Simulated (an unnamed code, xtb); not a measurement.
Relative energy of two isomers of C6H5NO2

We compare a, `N#CC1=COC(=O)CC1`, a singlet, with b, `N#CC1C(=O)CCC1=O`, a singlet. Both are isolated molecules in the gas phase, relaxed with B3LYP-D3(BJ)/def2-SVP; the shapes shown needn't be the lowest conformers.

a (Å):

```xyz
14

C    -1.1563   -2.3593    0.8231
C    -0.8119   -1.0988    0.2518
C     0.0306   -0.2689    0.9009
C    -0.1447    1.4977   -0.7105
C    -1.4285    0.8389   -1.1622
C    -1.3709   -0.6893   -1.0926
N    -1.4585   -3.3927    1.2605
O     0.4490    0.9233    0.4068
O     0.3618    2.4663   -1.1859
H     0.4780   -0.4911    1.8710
H    -2.2210    1.2071   -0.4858
H    -1.6542    1.2103   -2.1696
H    -0.7354   -1.0956   -1.8996
H    -2.3737   -1.1152   -1.2389
```

b (Å):

```xyz
14

C     0.1833   -0.8194    2.8274
C     0.3567    0.2709    1.8765
C     1.6482    0.0412    1.0397
C     1.2631   -0.6109   -0.2886
C    -0.2719   -0.6255   -0.3608
C    -0.7702    0.2200    0.8071
N     0.0451   -1.7236    3.5395
O     2.7503    0.3604    1.3812
O    -1.8240    0.7818    0.8928
H     0.3794    1.2362    2.4046
H     1.7141   -1.6150   -0.3239
H     1.7324   -0.0296   -1.0976
H    -0.6940   -0.2411   -1.2997
H    -0.6789   -1.6408   -0.2156
```

Which of the two would you expect CCSD(T)/def2-SVP + ΔMP2/def2-TZVPP electronic energies to favour?

Structure a; the calculation gives E(b) − E(a) = +16.7 kJ/mol.

Level by level:

```tsv
level	geometry	E(b) − E(a) (kJ/mol)	departure from the last row (kJ/mol)	job, with rough time for the two
GFN2-xTB	GFN2-xTB	+25.3	+8.6	optimisation
HF/STO-3G	GFN2-xTB	+8.8	−7.9	single point, 0.44 s
r2SCAN-D4/def2-SVP	GFN2-xTB	+28.5	+11.8	single point, 4.6 s
B3LYP-D3(BJ)/def2-SVP	B3LYP-D3(BJ)/def2-SVP	+27.1	+10.5	optimisation, 40 s
HF/def2-SVP	B3LYP-D3(BJ)/def2-SVP	+18.5	+1.8	part of the CCSD(T) run
MP2/def2-SVP	B3LYP-D3(BJ)/def2-SVP	+12.8	−3.9	part of the CCSD(T) run
CCSD(T)/def2-SVP	B3LYP-D3(BJ)/def2-SVP	+15.0	−1.7	single point
CCSD(T)/def2-SVP + ΔMP2/def2-TZVPP	B3LYP-D3(BJ)/def2-SVP	+16.7		single point, 2.1 min
```

As drawn, b has 2 C–C, 1 C=O in place of 1 C=C, 2 C–O. Structure a has a 6-membered ring, b a 5-membered ring.

None of the levels shown reverses the order. The largest departure from CCSD(T)/def2-SVP + ΔMP2/def2-TZVPP is that of r2SCAN-D4/def2-SVP, 11.8 kJ/mol. The last row adds to CCSD(T) the change of the MP2 difference between the two basis sets, here +1.7 kJ/mol.

With thermal terms from frequencies at re-optimised GFN2-xTB minima (ideal gas, soft modes damped towards free rotors, one conformer each, 298.15 K, 1 atm): on the last row, ΔE + ΔZPE = +13.6, ΔH = +14.7, ΔG = +11.0 kJ/mol.

The correlated steps freeze 9 core orbitals. Codes used: unnamed code, xtb 6.7.1; the last row on 4 threads of Arm Neoverse V2 on a shared host.
